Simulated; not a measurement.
Reactions of `N[SiH2]S[SiH2]F`.

Program: an electronic-structure code. Geometries: PBE0-D4/def2-TZVP. ΔE: electronic, gas phase. CCSD(T)/CBS is the MP2 limit (def2-TZVPP, def2-QZVPP) plus CCSD(T) − MP2 in def2-TZVPP, frozen cores. This one scheme is used for every species. DFT in def2-TZVPP. For Ge outer-core shells are correlated without core-valence functions, which leaves a few kJ/mol of doubt a bond. Scalar relativity is left out up to krypton. Each species was taken in one conformer, which may not be the lowest.

| reaction | ωB97X-V (kcal/mol) | MP2/CBS(def2) (kcal/mol) | CCSD(T)/CBS(def2) (kcal/mol) |
| --- | --- | --- | --- |
| `N[SiH2]S[SiH2]F` + `OB[SiH3]` → `OB[SiH2][SiH2]F` + `N[SiH2]S` | 16.7 | 20.1 | 17.6 |
| `N[SiH2]S[SiH2]F` + `[NH2][AlH2]` → `F[SiH2][NH][AlH2]` + `N[SiH2]S` | -0.4 | 0.4 | -0.5 |
| `N[SiH2]S[SiH2]F` + `CN[SiH3]` → `CN([SiH3])[SiH2]F` + `N[SiH2]S` | -0.9 | -0.7 | -1.3 |
| `N[SiH2]S[SiH2]F` + `[OH][GeH3]` → `F[SiH2][O][GeH3]` + `N[SiH2]S` | -13.1 | -12.2 | -13.1 |

Largest T1 diagnostic: 0.014, for `OB[SiH2][SiH2]F`.

Wall times of runs on species here (6 to 13 atoms): PBE0-D4/def2-TZVPP single point (10 runs), 0.4 to 5.5 s each; PBE0-D4/def2-TZVP vibrational analysis (7 runs), 11 s to 2.8 min each. They ran on 2 to 4 threads of various Arm Neoverse and Intel Xeon processors (where recorded). Some hosts were shared, and the program was a development build.
